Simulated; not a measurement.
Basis-set extrapolation for `C/N=C\[SiH3]` (PBE0-D4/def2-TZVP geometry, frozen core, the Gaussian-basis code of the program). Multiplicity 1, RHF reference.

```json
{"": "HF", "def2-TZVPP": "-423.214355", "def2-QZVPP": "-423.229738"}
{"": "MP2 correlation", "def2-TZVPP": "-0.666498", "def2-QZVPP": "-0.710816"}
{"": "CCSD(T) correlation", "def2-TZVPP": "-0.742344", "def2-QZVPP": "not run"}
```

Energies in hartree. Use E(X) = E(∞) + A·exp(−7.88·√X) for Hartree–Fock and E(X) = E(∞) + B·X^(−2.97) for correlation, with X = 3 and 4, and add CCSD(T) minus MP2 of the smaller set to the MP2 limit.

What is the CCSD(T) energy at the basis-set limit?

HF limit: -423.229738 + (-0.015383) × 0.13774 = -423.23186. MP2 limit: -0.710816 + (-0.044318) × 0.74074 = -0.74364. Higher-order term: -0.742344 − (-0.666498) = -0.07585. Total: -424.05135 hartree, 248.5 kJ/mol below CCSD(T)/def2-TZVPP.

Wall times of runs on this molecule (11 atoms): PBE0-D4/def2-TZVPP single point, 3.8 s; CCSD(T)/def2-TZVPP single point, 8.3 min. They ran on 2 threads of Arm Neoverse V1. The hosts were shared with other jobs. The program was a development build.
